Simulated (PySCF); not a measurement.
Predicted microwave data (PySCF 2.14.0, PBE0-D3(BJ)/def2-SVP geometry optimisation, gas phase) for one isomer of C2H7FOSi2:

| Quantity | Value |
| --- | --- |
| Rotational constants | A = 4079, B = 1011, C = 831.7 MHz |
| Dipole components | \|μa\| = 0.86 D, \|μb\| = 0.18 D, \|μc\| = 0.23 D |
| Inertial defect | -16.37 u·Å² |
| κ | -0.89 |

Question: Which structure is it? (One computed conformer of each.)
A. `[F:1][Si@H:2]1[CH2:3][CH2:4][SiH2:5][O:6]1` with F1–Si2–C3–C4 88°, Si2–C3–C4–Si5 33°, C3–C4–Si5–O6 -26°, C4–Si5–O6–Si2 7°
B. `[F:1]/[CH:2]=[CH:3]/[SiH2:4][O:5][SiH3:6]` with C2–C3–Si4–O5 2°, C3–Si4–O5–Si6 133°
C. `[OH:1][Si@H:2]1[CH2:3][Si@H:4]([F:5])[CH2:6]1` with H–O1–Si2–C3 177°
D. `[F:1]/[CH:2]=[CH:3]\[SiH2:4][O:5][SiH3:6]` with C2–C3–Si4–O5 164°, C3–Si4–O5–Si6 -76°

Answer: B. It is F/C=C/[SiH2]O[SiH3], an asymmetric top, point group C1. The candidates at the same level (rigid rotor, commonest isotopes):

```json
{"SMILES": "F/C=C/[SiH2]O[SiH3]", "A (MHz)": "4079", "B (MHz)": "1011", "C (MHz)": "831.7", "μa (D)": "0.86", "μb (D)": "0.18", "μc (D)": "0.23", "Δ (u·Å²)": "-16.37", "point group": "C1", "rotor": "asymmetric top"}
{"SMILES": "F[Si@H]1CC[SiH2]O1", "A (MHz)": "3874", "B (MHz)": "1926", "C (MHz)": "1562", "μa (D)": "1.31", "μb (D)": "2.01", "μc (D)": "0.69", "Δ (u·Å²)": "-69.29", "point group": "C1", "rotor": "asymmetric top"}
{"SMILES": "O[Si@H]1C[Si@H](F)C1", "A (MHz)": "5468", "B (MHz)": "1405", "C (MHz)": "1297", "μa (D)": "2.00", "μb (D)": "0.98", "μc (D)": "0.04", "Δ (u·Å²)": "-62.26", "point group": "–", "rotor": "near-prolate asymmetric top"}
{"SMILES": "F/C=C\\[SiH2]O[SiH3]", "A (MHz)": "6848", "B (MHz)": "869.5", "C (MHz)": "822.4", "μa (D)": "0.23", "μb (D)": "1.51", "μc (D)": "0.24", "Δ (u·Å²)": "-40.52", "point group": "C1", "rotor": "near-prolate asymmetric top"}
```

`F[Si@H]1CC[SiH2]O1` has B 91 % too high; `O[Si@H]1C[Si@H](F)C1` has C 56 % too high; `F/C=C\[SiH2]O[SiH3]` has A 68 % too high. No structure here is proved a minimum.

Timing: 4 timed runs behind this (PBE0-D3(BJ)/def2-SVP geometry optimisation; inputs of 13 atoms) took 37 s to 2.5 min of wall time each, on one thread of various Arm Neoverse processors. The hosts were shared with other jobs.
